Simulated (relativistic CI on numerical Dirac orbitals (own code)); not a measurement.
## Slater and spin-orbit integrals, Cn⁹⁴⁺

Method of calculation: Dirac-Coulomb-Breit CI, separate exchange-only KLI orbitals for each configuration, model QED (radiative potential, 1s self-energy scaled to tabulated hydrogen-like ionisation energies up to Z = 110 and extrapolated), unscaled Slater integrals (own radial code, finite nucleus).

Slater integrals F^k, G^k are unscaled and averaged over j, outside the closed core [Ne]; ζ comes from projecting the Hamiltonian with its Breit term on Σ l·s of the shell.

- 3s2 3p5 3d: ζ(3p) = 1.5751e+07, F^2(3p,3d) = 894430, G^1(3p,3d) = 948070, G^3(3p,3d) = 629820, ζ(3d) = 1.7002e+06 cm⁻¹; <r>(3p) = 0.1073, <r^2>(3p) = 0.01358, <r>(3d) = 0.09963, <r^2>(3d) = 0.01148 (bohr units).
- 3s 3p6 3d: G^2(3s,3d) = 815780, ζ(3d) = 1.7064e+06 cm⁻¹; <r>(3s) = 0.102, <r^2>(3s) = 0.01208, <r>(3d) = 0.09963, <r^2>(3d) = 0.01148 (bohr units).
- 3s2 3p5 4s: ζ(3p) = 1.5826e+07, G^1(3p,4s) = 140480 cm⁻¹; <r>(3p) = 0.1071, <r^2>(3p) = 0.01352, <r>(4s) = 0.1964, <r^2>(4s) = 0.04383 (bohr units).

Averages of the first 10 configurations, taken without configuration mixing, which lowers the lowest level and can move excited configurations by several eV; other configurations of the list can lie among them:

```json
{"Configuration": "3s2 3p6", "Parity": "even", "States": "1", "Average energy above the lowest level (eV)": "1.3"}
{"Configuration": "3s2 3p5 3d", "Parity": "odd", "States": "60", "Average energy above the lowest level (eV)": "1733.8"}
{"Configuration": "3s 3p6 3d", "Parity": "even", "States": "20", "Average energy above the lowest level (eV)": "4105.2"}
{"Configuration": "3s2 3p5 4s", "Parity": "odd", "States": "12", "Average energy above the lowest level (eV)": "6699.6"}
{"Configuration": "3s2 3p5 4p", "Parity": "even", "States": "36", "Average energy above the lowest level (eV)": "7624.9"}
{"Configuration": "3s2 3p5 4d", "Parity": "odd", "States": "60", "Average energy above the lowest level (eV)": "8331.0"}
{"Configuration": "3s2 3p5 4f", "Parity": "even", "States": "84", "Average energy above the lowest level (eV)": "8620.8"}
{"Configuration": "3s 3p6 4s", "Parity": "even", "States": "4", "Average energy above the lowest level (eV)": "9080.8"}
{"Configuration": "3p6 3d2", "Parity": "even", "States": "45", "Average energy above the lowest level (eV)": "8229.8"}
{"Configuration": "3p5 3d3", "Parity": "odd", "States": "720", "Average energy above the lowest level (eV)": "9956.9"}
```

Run time: the run behind this took 1.6 s on one thread of Arm Neoverse V2. The host was shared with other jobs.
